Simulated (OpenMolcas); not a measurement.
# At⁵⁺: effect of the active space

| Quantity | Value |
| --- | --- |
| Program | OpenMolcas 26.06 |
| Method | SS-CASPT2 or its RAS form, IPEA 0.25 Eh, imaginary shift 0.1 Eh |
| Basis | ANO-RCC |
| Scalar Hamiltonian | DKH2, point nucleus |
| Spin-orbit coupling | RASSI with atomic mean-field integrals over the reference wave functions, term energies averaged over their components |

A. 2 electrons in 8 orbitals (6s 6p 7s 7p); 2S+1 = 3 even, 3 roots; 2S+1 = 1 even, 7 roots; 2S+1 = 3 odd, 3 roots; 2S+1 = 1 odd, 3 roots; closed shells correlated: 5d; CASPT2 step of the order of 29 core-seconds
B. 2 electrons in 9 orbitals (RAS2 6s 6p; RAS3 6d, at most 2 electrons); 2S+1 = 3 even, 3 roots; 2S+1 = 1 even, 7 roots; 2S+1 = 3 odd, 3 roots; 2S+1 = 1 odd, 3 roots; closed shells correlated: 5d; CASPT2 step about 40 core-seconds

Energies in cm-1 above 6s2 1S0.

| Level | A | B |
| --- | --- | --- |
| 6s2 1S0 | 0.0 | 0.0 |
| 6s 6p 3P* 0 | 95630 | 96400 |
| 6s 6p 3P* 1 | 101650 | 102440 |
| 6s 6p 3P* 2 | 130370 | 131070 |
| 6s 6p 1P* 1 | 149550 | 150800 |
| 6p2 3P0 | 224400 | 221830 |

Between A and B the level of the table that moves most is 6p2 3P0, by 2600 cm-1 (lowest in B, highest in A). Moves below CASPT2's spread within the term are not significant.

Over all roots computed the reference weight is 0.87 to 0.95 in A; the roots of lowest weight are the least certain, and an intruder state may touch them. Spin-orbit splittings of 6p shells tend to come out small when the coupling is added on scalar orbitals. Active for correlation alone: 7p 7s; no level in the range computed is led by a configuration that fills them, so any true level of that kind is missing (holds for A). The ¹D term of p² mixes with s d, which this space lacks (holds for A). Active for correlation alone: 6d; no level in the range computed is led by a configuration that fills it, so any true level of that kind is missing (holds for B). Only configurations of the active space appear. The table leaves out levels that lie high or whose names do not pair safely across all columns.

* marks odd parity.

Hardware used for the timed runs behind this: one thread of Arm Neoverse V2 (where recorded). Some hosts were shared with other jobs.
